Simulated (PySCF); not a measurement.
Vertical excitations of a molecule C6H6O from PySCF 2.14.0 with TDA-PBE/def2-SVPD, as energy in eV (oscillator strength): 5.26 (0.022), 5.45 (0.004), 5.79 (0.006), 5.95 (0.002), 5.97 (0.002), 6.10 (0.021), 6.25 (0.014), 6.58 (0.124), 6.59 (0.011), 6.66 (0.002). Lowest triplet (TDA): 4.00 eV. Geometry: B3LYP-D3(BJ)/def2-SVP. One conformer was computed; it need not be the lowest.

Which molecule gave these data?
(A) C1=CC=COC=C1
(B) O=C1C=CC=CC1
(C) C=C=C1CC(=O)C1
(D) C#CCC1=CCO1

D, C#CCC1=CCO1
